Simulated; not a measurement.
Task: These are the eigenvalues of the occupied orbitals of an atom or ion with whole-number occupations (eV). All-electron calculation, Dirac Kohn-Sham, BLYP, spin-unpolarised, spherical densities, finite nucleus; Fermi nuclear charge, rms radius of each element as measured or else 0.836 A^(1/3) + 0.57 fm. Program: a radial shooting solver on a logarithmic mesh with Libxc functionals.

1s1/2: -131859.1
2s1/2: -25258.09
2p1/2: -24439.07
2p3/2: -19442.29
3s1/2: -6596.878
3p1/2: -6215.640
3p3/2: -5048.396
3d3/2: -4443.166
3d5/2: -4213.821
4s1/2: -1842.752
4p1/2: -1666.645
4p3/2: -1353.887
4d3/2: -1073.759
4d5/2: -1017.320
4f5/2: -648.5951
4f7/2: -633.2131
5s1/2: -532.3661
5p1/2: -460.5609
5p3/2: -380.3044
5d3/2: -273.5920
5d5/2: -261.1830
6s1/2: -182.8950
6p1/2: -157.8901
5f5/2: -140.9749
6p3/2: -138.8100

Which element is it, and in what charge state? The configuration may be excited.

Result: Z = 97, berkelium, charge +9: Bk9+ in [Xe] 4f14 5d10 5f(5/2: 3, 7/2: 0) 6s1 6p6. The list shows which subshells hold electrons but not how many an open one holds; the 1s level, -4845.7 hartree, gives Z - s = 98.4 by -(Z - s)^2/2, which with screening and relativity narrows Z to a few neighbours, and the depths of the outer levels then fix element, charge and occupations together.

Time and hardware: the run behind this needed 0.23 s of wall time on one thread (processor not recorded).
